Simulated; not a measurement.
Isoelectronic series with 9 electrons, each ion in its NIST ground configuration. All-electron calculation, Dirac Kohn-Sham, LDA (Slater exchange, Perdew-Wang correlation), spin-unpolarised, spherical densities, finite nucleus; open shells fill j = l - 1/2 first; Fermi nuclear charge, rms radius of each element as measured or else 0.836 A^(1/3) + 0.57 fm. Program: a radial shooting solver on a logarithmic mesh with Libxc functionals. Total energies (hartree) and mean radii <r> (bohr) (* marks an orbital that is empty in some or all of the ions):

ion    configuration  E (hartree)  3p1/2*  3s1/2*    2p3/2    2p1/2    2s1/2    1s1/2
Tm60+   [He] 2s2 2p5   -8988.6699  0.1835  0.1961  0.07531  0.06835  0.08251  0.02000
Yb61+   [He] 2s2 2p5   -9277.8026  0.1801  0.1926  0.07412  0.06704  0.08101  0.01965
Lu62+   [He] 2s2 2p5   -9572.5511  0.1769  0.1892  0.07297  0.06578  0.07955  0.01931
Hf63+   [He] 2s2 2p5   -9873.0328  0.1737  0.1859  0.07184  0.06454  0.07813  0.01898
Ta64+   [He] 2s2 2p5  -10179.2673  0.1707  0.1827  0.07075  0.06334  0.07675  0.01865
W65+    [He] 2s2 2p5  -10491.3456  0.1677  0.1796  0.06969  0.06216  0.07540  0.01834
Re66+   [He] 2s2 2p5  -10809.3716  0.1648  0.1766  0.06866  0.06102  0.07408  0.01803
Os67+   [He] 2s2 2p5  -11133.3926  0.1620  0.1736  0.06765  0.05990  0.07279  0.01773
Ir68+   [He] 2s2 2p5  -11463.5856  0.1592  0.1707  0.06668  0.05880  0.07154  0.01743
Pt69+   [He] 2s2 2p5  -11799.9680  0.1565  0.1679  0.06573  0.05773  0.07031  0.01714
Au70+   [He] 2s2 2p5  -12142.6896  0.1539  0.1652  0.06480  0.05669  0.06911  0.01686
Hg71+   [He] 2s2 2p5  -12491.8192  0.1513  0.1625  0.06389  0.05567  0.06794  0.01658
Tl72+   [He] 2s2 2p5  -12847.5118  0.1488  0.1598  0.06301  0.05467  0.06679  0.01631
Pb73+   [He] 2s2 2p5  -13209.8395  0.1464  0.1573  0.06216  0.05369  0.06567  0.01605
Bi74+   [He] 2s2 2p5  -13578.9513  0.1440  0.1548  0.06132  0.05273  0.06457  0.01579
Po75+   [He] 2s2 2p5  -13954.9214  0.1416  0.1523  0.06050  0.05178  0.06349  0.01553
At76+   [He] 2s2 2p5  -14338.0582  0.1394  0.1499  0.05970  0.05086  0.06243  0.01528
Rn77+   [He] 2s2 2p5  -14727.9586  0.1371  0.1476  0.05892  0.04996  0.06140  0.01504

Estimate the row of Fr78+ ([He] 2s2 2p5).

Answer. E (hartree) -15125.5026; 3p1/2* 0.1349; 3s1/2* 0.1453; 2p3/2 0.05816; 2p1/2 0.04907; 2s1/2 0.06039; 1s1/2 0.01480.

Cost: 19 timed runs behind this needed 0.06 s of wall time each, on one thread (processor not recorded).
